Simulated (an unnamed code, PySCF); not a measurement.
Energy difference 3 R1 → 2 P1, each structure at its B3LYP-D3(BJ)/def2-TZVP stationary point, reached from a drawn start (curvature not checked).
R1, O2Si2 (charge 0, multiplicity 1):
| atom | x (Å) | y (Å) | z (Å) |
|---|---|---|---|
| Si | 1.2298 | 0.0000 | 0.0000 |
| O | 0.0000 | 1.1727 | 0.0000 |
| Si | -1.2298 | 0.0000 | 0.0000 |
| O | 0.0000 | -1.1727 | 0.0000 |
P1: O3Si3 (SMILES [o+]1[si-][o+][si-][o+][si-]1), charge 0, multiplicity 1.

P less R. No zero-point or thermal terms.

Cores are frozen in the correlated methods. CBS: X⁻³ extrapolation of the correlation energy, Hartree–Fock from the larger set.

Codes used: unnamed code; PySCF for the D3/D4 terms. No computed number here is a measurement.

| level | reaction energy (kcal/mol) |
|---|---|
| r2SCAN/def2-TZVPP | -67.18 |
| PBE0-D3(BJ)/def2-TZVPP | -67.28 |
| CAM-B3LYP-D3(BJ)/def2-TZVPP | -74.11 |
| wB97M-V/def2-TZVPP | -66.32 |
| MP2/cc-pV(D+d)Z | -66.39 |
| SCS-MP2/cc-pV(T+d)Z | -63.88 |
| CCSD(T)/cc-pV(D+d)Z | -67.91 |
| CCSD(T)/cc-pV(T+d)Z | -66.54 |
| CCSD(T)/CBS(cc-pV(T+d)Z, cc-pV(Q+d)Z) | ___ |

Complete the blanks.


- CCSD(T)/CBS(cc-pV(T+d)Z, cc-pV(Q+d)Z), reaction energy (kcal/mol): -66.06
